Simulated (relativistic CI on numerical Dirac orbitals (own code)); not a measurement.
Computed by Dirac-Coulomb-Breit CI, KLI orbitals optimised for each configuration, a model potential for QED, unscaled Slater integrals (own radial code, finite nucleus).

The strongest absorption lines from the ground level of an ion, among the configurations computed and to levels below about 171 eV (vacuum wavelength in nm, gf): 7.6697 (2.5), 7.7736 (2.1), 7.9991 (5.2), 10.902 (3.8), 10.914 (2), 13.429 (10), 14.183 (2.1), 14.594 (4).

(1) Which ion is it?
A. Og¹⁷⁺
B. Fl¹³⁺
C. Lv¹⁵⁺
D. Og¹⁵⁺

Results:

(1) A. Og¹⁷⁺ has 101 electrons and the ground level 5f¹⁴6s²6p⁶6d ²D3/2; the strongest line goes to 5f¹⁴6s²6p⁶6f ²F°5/2. The pattern of lines fixes the number of electrons, and along that sequence the line energies rise steadily with the charge (about as its square where n changes within one kind of shell, about linearly where n is kept but much faster in heavy ions where fine structure, which grows about as Z⁴, sets the gap, and irregularly where shells cross), which fixes Z. Configurations outside the model, such as inner-shell arrays, can give stronger lines. At this charge energies of transitions that change n are usually good to better than 1 %, and those within a shell (Δn = 0) to a few per cent.

LS names give the leading component of a level, which can be under half, so a name can repeat, a term be missing and a line seem to break the LS rules.

The run behind this needed 2.9 s of wall time on one thread of Arm Neoverse N1. The host was shared, so the time is rough.
